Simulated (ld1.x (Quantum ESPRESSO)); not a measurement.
## Building the PAW potential for tellurium (PBEsol, fully relativistic).

ld1.x (Quantum ESPRESSO) 7.5 input, shortened:

```
&input
   title='Te', zed=52., rel=2, dft='PBESOL', iswitch=3,
   config='[Kr] 4d10 5s2 5p2', rel_dist='average'
 /
 &inputp
   pseudotype=3, lpaw=.true., tm=.true., lloc=-2, rcloc=1.00,
   nlcc=.true., new_core_ps=.true.,
   which_augfun='BG', rmatch_augfun=0.75
 /
6
5S  1  0   2.00   0.00  1.35  1.85  0.0
5S  1  0   0.00  -1.70  1.35  1.85  0.0
5P  2  1   2.00   0.00  1.75  2.10  0.0
5P  2  1   0.00   0.30  1.75  2.10  0.0
4D  3  2  10.00   0.00  1.00  1.25  0.0
4D  3  2   0.00  -4.15  1.00  1.25  0.0
 &test
   configts(1)='4d10 5s2 5p2'
 /
```

Open shells are filled in proportion to 2j + 1 (rel_dist='average').

Problem. Does the generator finish with these settings?

Solution. No. ld1.x (Quantum ESPRESSO) 7.5 stopped with "compute_chi: chi too large beyond r_c": the function χ = (ε − T − V_loc)φ does not vanish beyond the cutoff radius.

Cost: the calculation behind this lasted 0.13 s of wall time on one thread (processor not recorded).
